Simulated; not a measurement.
Spin polarisation of the 6d2 shell in neutral thorium. Start: [Rn] 6d(up 1, down 1) 7s2; electrons of 6d are moved from spin down to spin up, other shells keep equal spins. Calculated with a radial shooting solver on a logarithmic mesh with Libxc functionals: non-relativistic Kohn-Sham, LDA (Slater exchange, Perdew-Wang correlation), spin-polarised, spherical densities, point nucleus.

moment (Bohr magnetons)  E - E(0) (eV)  e(6d up) (eV)  e(6d down) (eV)  7s down minus up (eV)  6p down minus up (eV)
0                                0.000         -4.704           -4.704                  0.000                  0.000
0.5                             -0.025         -4.801           -4.600                  0.106                  0.176
1                               -0.101         -4.892           -4.488                  0.212                  0.352
1.5                             -0.227         -4.976           -4.368                  0.320                  0.528
2                               -0.405         -5.054           -4.240                  0.430                  0.705

At moment 2 the spin-polarisation energy is -0.405 eV and the 6d exchange splitting 0.814 eV, that is 0.407 eV per Bohr magneton; E = -I m^2/4 would give I = 0.405 eV.

Timing: 5 timed runs behind this took 0.18 to 0.19 s of wall time each (median 0.19 s), on one thread (processor not recorded).
